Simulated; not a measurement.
Consider the ligand exchange at the Si–C bond: `[SiH3]CC[SiH3]` + `NC(O)O` → `NC(O)O[SiH3]` + `CC[SiH3]`.

Program: an electronic-structure code. Geometries: PBE0-D4/def2-TZVP. ΔE: electronic, gas phase. CCSD(T)/CBS is the MP2 limit (def2-TZVPP, def2-QZVPP) plus CCSD(T) − MP2 in def2-TZVPP, frozen cores. Functionals use def2-TZVPP. B3LYP here is the variant with VWN-RPA as its local correlation; programs differ in this. One conformer a species, not always the lowest.

(1) Is it downhill or uphill in electronic energy at CCSD(T)/CBS, and by how much? (Best estimate.)

(2) What do these levels give: PBE-D4, B3LYP-D4, ωB97X-V, B2PLYP, r2SCAN, PBE0, B3LYP, HF/def2-TZVPP, MP2/def2-TZVPP, HF/CBS(def2), MP2/CBS(def2), CCSD/CBS(def2)? (An estimate is asked.)

Largest T1 diagnostic among the species: 0.011.

## Answers

(1) Computed: Downhill: ΔE = -0.94 eV.

(2) Computed: PBE-D4 -0.82, B3LYP-D4 -0.97, ωB97X-V -0.95, B2PLYP -0.99, r2SCAN -0.95, PBE0 -0.86, B3LYP -0.98, HF/def2-TZVPP -1.14, MP2/def2-TZVPP -0.96, HF/CBS(def2) -1.15, MP2/CBS(def2) -0.95, CCSD/CBS(def2) -0.96 eV.

From PBE to PBE0 (25 % exact exchange), in def2-TZVPP and without D4, ΔE moves by −0.04 eV. In def2-TZVPP, CCSD(T) changes the Hartree–Fock value by +0.20 eV (the triples alone add +0.02 eV) and MP2 changes it by +0.18 eV.

Wall-clock times of runs on species here (9 to 14 atoms): PBE-D4/def2-TZVPP single point (4 runs), 2.1 to 2.5 s each; CCSD(T)/def2-TZVPP single point (4 runs), 67 s to 2.8 min each. They ran on 2 to 4 threads of AMD EPYC 7B13 or Arm Neoverse V2 (where recorded). Some hosts were shared, so the times are rough. The program was a development build.
